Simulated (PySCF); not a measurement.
Isomers of C9H16, mass 124.125 u with the commonest isotopes. Method: PBE0-D3(BJ)/def2-SVP geometry optimisation, gas phase in PySCF. One conformer each, none proved a minimum here; rigid rotors.

Question: Order these by radius of gyration √(Σ m r²/M), largest first.
A. `[CH3:1][CH2:2][C@@H:3]1[CH2:4][CH2:5][C@@H:6]2[CH2:7][CH2:8][C@H:9]12` with C1–C2–C3–C4 -179°, C2–C3–C4–C5 -167°, C3–C4–C5–C6 38°, C4–C5–C6–C7 76°, C5–C6–C7–C8 -106°
B. `[CH2:1]1[CH2:2][CH2:3][C:4]2([CH2:5]1)[CH2:6][CH2:7][CH2:8][CH2:9]2` with C5–C1–C2–C3 7°, C1–C2–C3–C4 19°, C2–C3–C4–C5 -38°, C3–C4–C5–C1 43°
C. `[CH3:1][C:2]#[C:3][CH2:4][CH2:5][C:6]([CH3:7])([CH3:8])[CH3:9]` with C3–C4–C5–C6 180°
D. `C1C[C@H]2CCC[C@@H](C1)C2`
E. `[CH3:1][C@H:2]1[CH2:3][C:4]12[CH2:5][CH2:6][CH2:7][CH2:8][CH2:9]2` with C1–C2–C3–C4 113°, C2–C3–C4–C5 -111°, C3–C4–C5–C6 -89°, C4–C5–C6–C7 -54°

Answer: C (2.748 Å), E (2.108 Å), A (2.069 Å), B (2.030 Å), D (1.862 Å).

Question: Order these by out-of-plane moment Σ m c² = (Ia + Ib − Ic)/2, smallest first.
A. `[CH3:1][C:2]#[C:3][CH2:4][CH2:5][C:6]([CH3:7])([CH3:8])[CH3:9]` with C3–C4–C5–C6 180°
B. `[CH3:1][CH2:2][C@@H:3]1[CH2:4][CH2:5][C@@H:6]2[CH2:7][CH2:8][C@H:9]12` with C1–C2–C3–C4 -179°, C2–C3–C4–C5 -167°, C3–C4–C5–C6 38°, C4–C5–C6–C7 76°, C5–C6–C7–C8 -106°
C. `[CH3:1][C@H:2]1[CH2:3][C:4]12[CH2:5][CH2:6][CH2:7][CH2:8][CH2:9]2` with C1–C2–C3–C4 113°, C2–C3–C4–C5 -111°, C3–C4–C5–C6 -89°, C4–C5–C6–C7 -54°
D. `[C@H]12CCC[C@@H](C2)CCC1`
E. `[CH2:1]1[CH2:2][CH2:3][C@@H:4]2[CH2:5][CH2:6][CH2:7][C@H:8]2[CH2:9]1` with C9–C1–C2–C3 54°, C1–C2–C3–C4 -54°, C2–C3–C4–C5 175°, C3–C4–C5–C6 -160°
F. `[CH2:1]1[CH2:2][CH2:3][C:4]2([CH2:5]1)[CH2:6][CH2:7][CH2:8][CH2:9]2` with C5–C1–C2–C3 7°, C1–C2–C3–C4 19°, C2–C3–C4–C5 -38°, C3–C4–C5–C1 43°

Answer: E (20.07 u·Å²), B (43.67 u·Å²), C (45.99 u·Å²), A (59.99 u·Å²), F (70.18 u·Å²), D (76.35 u·Å²).

Question: Order these by rotational constant C, smallest first.
A. `[CH2:1]1[CH2:2][CH2:3][C:4]2([CH2:5]1)[CH2:6][CH2:7][CH2:8][CH2:9]2` with C5–C1–C2–C3 7°, C1–C2–C3–C4 19°, C2–C3–C4–C5 -38°, C3–C4–C5–C1 43°
B. `[CH3:1][CH2:2][C@@H:3]1[CH2:4][CH2:5][C@@H:6]2[CH2:7][CH2:8][C@H:9]12` with C1–C2–C3–C4 -179°, C2–C3–C4–C5 -167°, C3–C4–C5–C6 38°, C4–C5–C6–C7 76°, C5–C6–C7–C8 -106°
C. `[CH3:1][C:2]#[C:3][CH2:4][CH2:5][C:6]([CH3:7])([CH3:8])[CH3:9]` with C3–C4–C5–C6 180°
D. `[C@H]12CCC[C@H](C1)CCC2`
E. `[CH2:1]1[CH2:2][CH2:3][C@@H:4]2[CH2:5][CH2:6][CH2:7][C@H:8]2[CH2:9]1` with C9–C1–C2–C3 54°, C1–C2–C3–C4 -54°, C2–C3–C4–C5 175°, C3–C4–C5–C6 -160°

Answer: C (576.1 MHz), E (998.5 MHz), B (1037 MHz), A (1146 MHz), D (1428 MHz).

| SMILES | point group | Ia (u·Å²) | Ib (u·Å²) | Ic (u·Å²) | κ | μa (D) | μb (D) | μc (D) |
| --- | --- | --- | --- | --- | --- | --- | --- | --- |
| C1C[C@H]2CCC[C@@H](C1)C2 | Cs | 226.35 | 280.25 | 353.90 | -0.07 | 0.09 | 0.00 | 0.05 |
| CC[C@@H]1CC[C@@H]2CC[C@@H]21 | C1 | 187.17 | 387.66 | 487.49 | -0.68 | 0.08 | 0.07 | 0.11 |
| C1CC[C@@H]2CCC[C@H]2C1 | C2 | 170.39 | 375.90 | 506.15 | -0.65 | 0.08 | 0.00 | 0.00 |
| C[C@H]1CC12CCCCC2 | C1 | 163.11 | 434.33 | 505.46 | -0.84 | 0.02 | 0.07 | 0.09 |
| C1CCC2(C1)CCCC2 | C1 | 156.71 | 424.82 | 441.16 | -0.96 | 0.04 | 0.01 | 0.00 |
| CC#CCCC(C)(C)C | near Cs | 134.77 | 862.40 | 877.19 | -0.99 | 0.08 | 0.11 | 0.00 |

Timing: 6 timed runs behind this (PBE0-D3(BJ)/def2-SVP geometry optimisation; inputs of 25 atoms) took 76 s to 4.4 min of wall time each (median 96 s), on one thread (processor not recorded).
